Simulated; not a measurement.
Reactions of C3H6Ge (`C=C=[CH][GeH3]`).

Calculated with an electronic-structure code (gas phase, PBE0-D4/def2-TZVP geometries, no zero-point term in ΔE). CBS: MP2 limit from def2 TZ/QZ plus the TZ coupled-cluster correction, frozen cores. This one scheme is used for every species. For Ge outer-core shells are correlated without core-valence functions, which leaves a few kJ/mol of doubt a bond. Scalar relativity is left out up to krypton. Each species was taken in one conformer, which may not be the lowest.

```
                                                                reaction  CCSD/CBS(def2) (kJ/mol)
                 `C=C=[CH][GeH3]` + `C[SiH2]F` → `C=C=C[SiH](C)F` + GeH₄                      -24
`C=C=[CH][GeH3]` + `O[Si](F)(Cl)Cl` → `F[Si](Cl)(Cl)[O][GeH3]` + `C=C=C`                      -48
       `C=C=[CH][GeH3]` + `N[SiH](F)F` → `F[SiH](F)[NH][GeH3]` + `C=C=C`                      -12
                                  `C=C=[CH][GeH3]` + H₂ → `C=C=C` + GeH₄                      -25
              `C=C=[CH][GeH3]` + `CC(O)=S` → `CC(=S)[O][GeH3]` + `C=C=C`                        2
         `C=C=[CH][GeH3]` + `C[SiH2]C#N` → `C[SiH]([GeH3])C#N` + `C=C=C`                      -17
                  `C=C=[CH][GeH3]` + `CC#CO` → `CC#C[O][GeH3]` + `C=C=C`                      -37
```

Give the CCSD(T)/CBS values in the same order. (An estimate is asked.)

The program gave: -25, -46, -11, -20, 2, -17, -36 kJ/mol.

Largest T1 diagnostic: 0.017, for `CC(O)=S`.

Wall-clock times of runs on species here: PBE0-D4/def2-TZVP vibrational analysis (12 runs), 0.15 s to 5.5 min each. They ran on 2 to 4 threads of various AMD EPYC, Arm Neoverse and Intel Xeon processors (where recorded), plus one NVIDIA H100 GPU for one of the runs. Some shared hosts and GPUs; development build.
